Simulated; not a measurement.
Reactions of CH$_{4}$GeS, SMILES `S=[CH][GeH3]`.

Isolated molecules relaxed with PBE0-D4/def2-TZVP; ΔE leaves out vibrations. CBS: MP2 limit from def2 TZ/QZ plus the TZ coupled-cluster correction, frozen cores. This one scheme is used for every species. Functionals use def2-TZVPP. For Ge outer-core shells are correlated without core-valence functions, which leaves a few kJ/mol of doubt a bond. Scalar relativity is left out up to krypton. Each species was taken in one conformer, which may not be the lowest. Close contacts that the SMILES don't draw, and that count in the energies: S···B 2.17 Å in `BC=S`.

```tsv
reaction	PBE0-D4 (kJ/mol)	MP2/CBS(def2) (kJ/mol)	B2PLYP (kJ/mol)
`S=[CH][GeH3]` + `O[SiH](F)[SiH3]` → `F[SiH]([SiH3])OC=S` + GeH₄	9	28	15
`S=[CH][GeH3]` + `CO[SiH2]S` → `CO[SiH2][S][GeH3]` + `C=S`	-69	-68	-63
`S=[CH][GeH3]` + `BN(B)C` → `B[N](C)[GeH3]` + `BC=S`	47	55	59
`S=[CH][GeH3]` + `OCS` → `S=COCS` + GeH₄	-24	-7	-20
`S=[CH][GeH3]` → `C=S` + `[GeH2]`	163	176	148
`S=[CH][GeH3]` + `NCS` → `SC[NH][GeH3]` + `C=S`	-21	-24	-24
`S=[CH][GeH3]` + `CCO` → `CC[O][GeH3]` + `C=S`	-30	-34	-39
`S=[CH][GeH3]` + `CO[SiH2]N` → `CO[SiH2][NH][GeH3]` + `C=S`	-15	-17	-19
`S=[CH][GeH3]` + `FC1CC1` → `F[C@H]1C[C@@H]1[GeH3]` + `C=S`	2	-2	2
`S=[CH][GeH3]` + `NB(O)F` → `NB(F)[O][GeH3]` + `C=S`	-42	-44	-52
```

Question: Give the CCSD(T)/CBS values in the same order. (Estimate.)

Answer: Computed: 26, -66, 58, -7, 158, -23, -35, -19, -2, -47 kJ/mol.

Largest T1 diagnostic: 0.021, for `BC=S`.

Wall times of runs on species here (3 to 14 atoms): PBE0-D4/def2-TZVPP single point (23 runs), 0.55 to 15 s each on 2 to 4 threads, plus one NVIDIA H100 GPU for 2 of the runs; PBE0-D4/def2-TZVP vibrational analysis (16 runs), 3 s to 5 min each on 2 to 4 threads, plus one NVIDIA H100 GPU for 2 of the runs. They ran on various AMD EPYC, Arm Neoverse and Intel Xeon processors (where recorded). Some hosts and some GPUs were shared with other jobs. The program was a development build.
